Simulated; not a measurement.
Isoelectronic series with 49 electrons, all held in the configuration [Kr] 4d10 4f3, which need not be the ground one along the series. All-electron calculation, Dirac Kohn-Sham, LDA (Slater exchange, Perdew-Wang correlation), spin-unpolarised, spherical densities, point nucleus; open shells fill j = l - 1/2 first. Program: a radial shooting solver on a logarithmic mesh with Libxc functionals. Total energies (hartree) and orbital eigenvalues (eV):

ion    E (hartree)      4f5/2      4d5/2
Ho18+  -12506.3106  -416.7758  -577.1299
Tm20+  -13422.7303  -504.9371  -676.8391
Lu22+  -14377.2087  -600.3393  -783.6446
Ta24+  -15370.4952  -702.9064  -897.4998
Re26+  -16403.4028  -812.5824  -1018.372
Ir28+  -17476.8144  -929.3254  -1146.236
Au30+  -18591.6889  -1053.104  -1281.077
Tl32+  -19749.0699  -1183.893  -1422.881
Bi34+  -20950.0949  -1321.676  -1571.640
At36+  -22196.0067  -1466.439  -1727.350
Fr38+  -23488.1665  -1618.173  -1890.007
Ac40+  -24828.0699  -1776.870  -2059.611
Pa42+  -26217.3652  -1942.525  -2236.162
Np44+  -27657.8756  -2115.138  -2419.662
Am46+  -29151.6266  -2294.707  -2610.113
Bk48+  -30700.8785  -2481.232  -2807.518
Es50+  -32308.1661  -2674.715  -3011.882
Md52+  -33976.3488  -2875.157  -3223.208
Lr54+  -35708.6724  -3082.562  -3441.499
Db56+  -37508.8475  -3296.931  -3666.759
Bh58+  -39381.1505  -3518.267  -3898.989
Mt60+  -41330.5546  -3746.573  -4138.191
Rg62+  -43362.9036  -3981.848  -4384.364

Cost: 23 timed runs behind this needed 0.16 to 0.17 s of wall time each (median 0.16 s), on one thread (processor not recorded).
